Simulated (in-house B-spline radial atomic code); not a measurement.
Ionisation energies with and without relativity, with size and susceptibility from the Dirac run. Dirac energy differences include first-order Breit, QED and recoil terms. NIST's values go from ground level to ground level; the uncertainty of those that are theory runs from under 0.1 % in few-electron ions to several per cent in heavy many-electron ones. Computed with a radial B-spline atomic code at the basis-set limit: non-relativistic Hartree-Fock and Dirac-Hartree-Fock, averages of the configuration (point nuclei without relativity, finite nuclei with it).

For ions that NIST doesn't list, the configuration is carried over from the isoelectronic series.

| ion | configuration | configuration after | ionisation non-relativistic (eV) | ionisation Dirac Breit and QED (eV) | tabulated value (eV) | tabulated kind | radius at density 0.001 (bohr) | diamagnetic susceptibility (10⁻⁶ cm³/mol) |
| --- | --- | --- | --- | --- | --- | --- | --- | --- |
| Ni6+ | [Ar] 3d4 | [Ar] 3d3 | 130.91 | 130.35 | 132 | tabulated theory | 2.126 | -6.4242 |
| Pd6+ | [Kr] 4d4 | [Kr] 4d3 | 100.58 | 99.66 | 101 | tabulated theory | 2.625 | -14.116 |
| Pt6+ | [Xe] 4f14 5d4 | [Xe] 4f14 5d3 | 91.98 | 90.16 | 91 | tabulated theory | 2.819 | -21.492 |
| Ds6+ | [Rn] 5f14 6d4 | [Rn] 5f14 6d3 | 83.40 | 80.35 | - | - | 3.079 | -32.513 |

Cost: 16 timed runs behind this took 0.05 to 1.9 s of wall time each (median 0.65 s), on one thread (processor not recorded).
